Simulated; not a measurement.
The numbers below are computed, except where a source is named.
Question: Species: the protactinium ion Pa30+. Configuration: [Kr] 4d10 4f14 5s1. Code: a radial shooting solver on a logarithmic mesh with Libxc functionals. Model: Dirac Kohn-Sham, exchange-only PBE, spin-unpolarised, spherical densities, finite nucleus; Fermi nuclear charge, rms radius 5.6995 fm. Some entries of the table are withheld. Estimate them.

orbital,occ.,eigenvalue (eV),<1/r> (bohr^-1)
1s1/2,2,-113510.8,120.1
2s1/2,2,(1),30.32
2p1/2,2,-21080.15,30.29
2p3/2,4,-17451.26,22.51
3s1/2,2,-6104.755,11.06
3p1/2,2,-5767.851,(2)
3p3/2,4,-4931.452,(3)
3d3/2,4,-4389.448,(4)
3d5/2,6,-4218.210,(5)
4s1/2,2,-2140.452,4.780
4p1/2,2,(6),4.677
4p3/2,4,(7),3.977
4d3/2,4,-1519.935,(8)
4d5/2,6,-1478.218,(9)
4f5/2,6,-1155.419,3.424
4f7/2,8,-1144.245,3.371
5s1/2,1,-1023.243,2.344
5p1/2,0,-958.1775,2.268
5p3/2,0,-888.1360,2.031
6s1/2,0,-609.7511,1.420

Answer: 
(1) 2s1/2 eigenvalue (eV): -21812.23
(2) 3p1/2 <1/r> (bohr^-1): 10.98
(3) 3p3/2 <1/r> (bohr^-1): 8.922
(4) 3d3/2 <1/r> (bohr^-1): 8.828
(5) 3d5/2 <1/r> (bohr^-1): 8.407
(6) 4p1/2 eigenvalue (eV): -1987.731
(7) 4p3/2 eigenvalue (eV): -1765.992
(8) 4d3/2 <1/r> (bohr^-1): 3.809
(9) 4d5/2 <1/r> (bohr^-1): 3.665

Timing: the calculation behind this took 0.13 s of wall time on one thread (processor not recorded).
